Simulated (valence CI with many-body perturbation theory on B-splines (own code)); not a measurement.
**E1 transitions of Fr LXXXI**

Calculated by configuration interaction combined with many-body perturbation theory (CI+MBPT): five valence electrons over a frozen Dirac-Fock core [He], a basis of 9 s, 9 p, 8 d, 6 f, 3 g, 1 h functions for each j, with the one-electron correlation potential Σ1, the two-electron term Σ2, the three-electron term Σ3, Breit, model QED; selected CI, second order for the rest (own B-spline code, finite nucleus).

No measured spectrum was set against this ion. As an estimate, large intervals hold to a few tenths of a per cent, small ones and those within an open d or f shell to about a per cent. Among the levels kept, up to 1200 cm⁻¹ of a level comes from second order outside the variational space, and about a tenth of that is noise between levels of different J, which matters for small intervals.

Lines 1 to 50 of 257 in falling wavelength, among levels below 136860 × 10³ cm⁻¹, chosen from the strongest by gf and those to the six lowest levels. Wavelengths and rates use the calculated energies. Electric multipoles are in the length gauge, E1 and E2 with the static RPA response of the core. Weak lines are less certain than strong ones. Lines between different terms over intervals too small for the method are left out, as are lines whose strength nearly cancels. The highest levels of a list are the least certain.

Levels are named by their leading jj configuration (3d3/2^4 stands for four electrons in 3d with j = 3/2), which in mixed levels can hold well under half, so a name can repeat and another be missing. Letters in brackets count levels of one name in rising energy.

```tsv
λ vac (nm)	Upper	Lower	A (s⁻¹)	S (a.u.) with core polarisation	S without
8.325	(2s 2p1/2^2 2p3/2 3p1/2) J=5/2	(2s 2p1/2^2 2p3/2 3s) J=5/2	1.05e+10	1.80e-02	1.80e-02
8.291	(2s 2p1/2^2 2p3/2 3p1/2) J=3/2 [a]	(2s 2p1/2^2 2p3/2 3s) J=5/2	1.73e+10	1.95e-02	1.95e-02
6.411	(2s^2 2p1/2 2p3/2 3p1/2) J=3/2 [b]	(2s^2 2p1/2 2p3/2 3s) J=5/2	2.86e+10	1.49e-02	1.49e-02
3.973	(2s^2 2p1/2 2p3/2 3d5/2) J=3/2 [a]	(2s^2 2p1/2 2p3/2 3p3/2) J=3/2 [b]	6.35e+10	7.86e-03	7.86e-03
3.969	(2s^2 2p1/2 2p3/2 3d5/2) J=3/2 [b]	(2s^2 2p1/2 2p3/2 3p3/2) J=1/2 [b]	8.12e+10	1.00e-02	1.00e-02
3.846	(2s 2p1/2^2 2p3/2 3d5/2) J=5/2	(2s 2p1/2^2 2p3/2 3p3/2) J=5/2 [a]	7.79e+10	1.31e-02	1.31e-02
3.841	(2s^2 2p1/2 2p3/2 3d5/2) J=5/2 [b]	(2s^2 2p1/2 2p3/2 3p3/2) J=5/2 [b]	4.58e+10	7.70e-03	7.69e-03
3.802	(2s 2p1/2^2 2p3/2 3d5/2) J=9/2	(2s 2p1/2^2 2p3/2 3p3/2) J=7/2	2.24e+11	6.09e-02	6.09e-02
3.778	(2s 2p1/2^2 2p3/2 3d5/2) J=7/2	(2s 2p1/2^2 2p3/2 3p3/2) J=5/2 [a]	1.85e+11	3.94e-02	3.95e-02
3.740	(2s^2 2p1/2 2p3/2 3d5/2) J=7/2 [b]	(2s^2 2p1/2 2p3/2 3p3/2) J=5/2 [b]	1.68e+11	3.47e-02	3.47e-02
3.740	(2s^2 2p1/2 2p3/2 3d5/2) J=5/2 [b]	(2s^2 2p1/2 2p3/2 3p3/2) J=3/2 [b]	1.14e+11	1.77e-02	1.77e-02
3.726	(2s^2 2p1/2 2p3/2 3d5/2) J=7/2 [a]	(2s^2 2p1/2 2p3/2 3p3/2) J=5/2 [a]	1.88e+11	3.84e-02	3.84e-02
3.701	(2s 2p1/2^2 2p3/2 3d5/2) J=3/2	(2s 2p1/2^2 2p3/2 3p3/2) J=1/2 [a]	7.96e+10	7.97e-03	7.97e-03
3.685	(2s^2 2p1/2^2 3d5/2) J=5/2	(2s^2 2p1/2^2 3p3/2) J=3/2	2.35e+11	3.49e-02	3.49e-02
3.667	(2s^2 2p1/2 2p3/2 3d5/2) J=9/2	(2s^2 2p1/2 2p3/2 3p3/2) J=7/2	2.36e+11	5.75e-02	5.75e-02
3.599	(2s 2p1/2^2 2p3/2 3d5/2) J=5/2	(2s 2p1/2^2 2p3/2 3p3/2) J=3/2 [a]	1.52e+11	2.10e-02	2.10e-02
3.561	(2s^2 2p1/2 2p3/2 3d5/2) J=5/2 [a]	(2s^2 2p1/2 2p3/2 3p3/2) J=3/2 [a]	1.68e+11	2.25e-02	2.25e-02
3.538	(2s^2 2p1/2 2p3/2 3d5/2) J=3/2 [a]	(2s^2 2p1/2 2p3/2 3p3/2) J=1/2 [a]	1.40e+11	1.22e-02	1.22e-02
3.422	(2s 2p1/2^2 2p3/2 3d5/2) J=7/2	(2s 2p1/2^2 2p3/2 3p3/2) J=7/2	6.01e+10	9.50e-03	9.50e-03
3.421	(2s 2p1/2^2 2p3/2 3d5/2) J=3/2	(2s 2p1/2^2 2p3/2 3p3/2) J=3/2 [a]	1.51e+11	1.19e-02	1.19e-02
3.367	(2s^2 2p1/2 2p3/2 3d5/2) J=7/2 [b]	(2s^2 2p1/2 2p3/2 3p3/2) J=7/2	4.29e+10	6.46e-03	6.46e-03
3.224	(2s^2 2p1/2 2p3/2 3d5/2) J=3/2 [b]	(2s^2 2p1/2 2p3/2 3p3/2) J=3/2 [a]	1.12e+11	7.44e-03	7.44e-03
3.038	(2s 2p1/2^2 2p3/2 3p3/2) J=7/2	(2s^2 2p1/2 2p3/2 3p3/2) J=5/2 [a]	9.50e+10	1.05e-02	1.05e-02
2.878	(2s 2p1/2^2 2p3/2^2) J=5/2	(2s^2 2p1/2 2p3/2^2) J=5/2	3.17e+10	2.24e-03	2.24e-03
2.737	(2s 2p1/2^2 2p3/2^2) J=5/2	(2s^2 2p1/2 2p3/2^2) J=3/2	4.48e+10	2.72e-03	2.72e-03
2.505	(2s 2p1/2^2 2p3/2^2) J=1/2	(2s^2 2p1/2 2p3/2^2) J=1/2	1.06e+11	1.64e-03	1.64e-03
2.189	(2s 2p1/2^2 2p3/2^2) J=3/2	(2s^2 2p1/2 2p3/2^2) J=5/2	1.25e+11	2.58e-03	2.58e-03
2.106	(2s 2p1/2^2 2p3/2^2) J=3/2	(2s^2 2p1/2 2p3/2^2) J=3/2	3.70e+10	6.83e-04	6.84e-04
2.087	(2p1/2^2 2p3/2^3) J=3/2	(2s 2p1/2 2p3/2^3) J=5/2	2.25e+11	4.03e-03	4.04e-03
1.333	(2s 2p1/2^2 2p3/2 3p3/2) J=5/2 [a]	(2s 2p1/2^2 2p3/2 3s) J=3/2 [b]	4.20e+11	2.94e-03	2.94e-03
1.299	(2s^2 2p1/2 2p3/2 3d5/2) J=7/2 [a]	(2s 2p1/2^2 2p3/2 3s) J=5/2	3.06e+11	2.65e-03	2.65e-03
1.273	(2s^2 2p1/2 2p3/2 3d3/2) J=5/2 [b]	(2s^2 2p1/2 2p3/2 3p1/2) J=3/2 [b]	2.76e+12	1.69e-02	1.69e-02
1.265	(2s^2 2p1/2 2p3/2 3d3/2) J=3/2 [b]	(2s^2 2p1/2 2p3/2 3p1/2) J=3/2 [b]	2.96e+12	1.19e-02	1.19e-02
1.249	(2s^2 2p1/2 2p3/2 3d3/2) J=1/2 [b]	(2s^2 2p1/2 2p3/2 3p1/2) J=3/2 [b]	3.63e+12	6.99e-03	6.99e-03
1.242	(2s^2 2p1/2 2p3/2 3d3/2) J=5/2 [a]	(2s^2 2p1/2 2p3/2 3p1/2) J=5/2	1.00e+12	5.68e-03	5.68e-03
1.238	(2s^2 2p1/2 2p3/2 3p3/2) J=1/2 [a]	(2s^2 2p1/2 2p3/2 3s) J=3/2 [b]	1.57e+12	2.94e-03	2.94e-03
1.238	(2s 2p1/2^2 2p3/2 3d3/2) J=5/2 [a]	(2s 2p1/2^2 2p3/2 3p1/2) J=3/2 [a]	2.32e+12	1.30e-02	1.30e-02
1.237	(2s 2p1/2^2 2p3/2 3d3/2) J=5/2 [a]	(2s 2p1/2^2 2p3/2 3p1/2) J=5/2	2.65e+12	1.49e-02	1.49e-02
1.235	(2s 2p1/2^2 2p3/2 3d3/2) J=3/2 [b]	(2s 2p1/2^2 2p3/2 3p1/2) J=3/2 [b]	2.12e+12	7.86e-03	7.87e-03
1.234	(2s 2p1/2^2 2p3/2 3p3/2) J=3/2 [a]	(2s 2p1/2^2 2p3/2 3s) J=3/2 [a]	5.27e+12	1.95e-02	1.96e-02
1.234	(2s 2p1/2^2 2p3/2 3d3/2) J=3/2 [b]	(2s 2p1/2^2 2p3/2 3p1/2) J=1/2	2.72e+12	1.01e-02	1.01e-02
1.232	(2s^2 2p1/2 2p3/2 3p3/2) J=3/2 [a]	(2s^2 2p1/2 2p3/2 3s) J=3/2 [b]	3.53e+12	1.30e-02	1.30e-02
1.230	(2s 2p1/2^2 2p3/2 3d3/2) J=5/2 [b]	(2s 2p1/2^2 2p3/2 3p1/2) J=3/2 [b]	5.08e+12	2.80e-02	2.80e-02
1.229	(2s 2p1/2^2 2p3/2 3d3/2) J=3/2 [a]	(2s 2p1/2^2 2p3/2 3p1/2) J=3/2 [a]	4.04e+12	1.48e-02	1.48e-02
1.229	(2s^2 2p1/2^2 3d3/2) J=3/2	(2s^2 2p1/2^2 3p1/2) J=1/2	5.04e+12	1.85e-02	1.85e-02
1.228	(2s 2p1/2^2 2p3/2 3d3/2) J=3/2 [a]	(2s 2p1/2^2 2p3/2 3p1/2) J=5/2	1.08e+12	3.93e-03	3.93e-03
1.227	(2s^2 2p1/2 2p3/2 3d3/2) J=3/2 [a]	(2s^2 2p1/2 2p3/2 3p1/2) J=3/2 [a]	1.96e+12	7.15e-03	7.15e-03
1.227	(2s^2 2p1/2 2p3/2 3d3/2) J=5/2 [a]	(2s^2 2p1/2 2p3/2 3p1/2) J=3/2 [a]	3.98e+12	2.18e-02	2.18e-02
1.225	(2s 2p1/2^2 2p3/2 3d3/2) J=7/2	(2s 2p1/2^2 2p3/2 3p1/2) J=5/2	5.01e+12	3.64e-02	3.64e-02
1.223	(2s 2p1/2^2 2p3/2 3p3/2) J=5/2 [b]	(2s 2p1/2^2 2p3/2 3s) J=3/2 [b]	6.72e+12	3.64e-02	3.64e-02
```

Run time: the run behind this took 5 min of wall time on one thread of Arm Neoverse N1. The host was shared, so the time is rough.
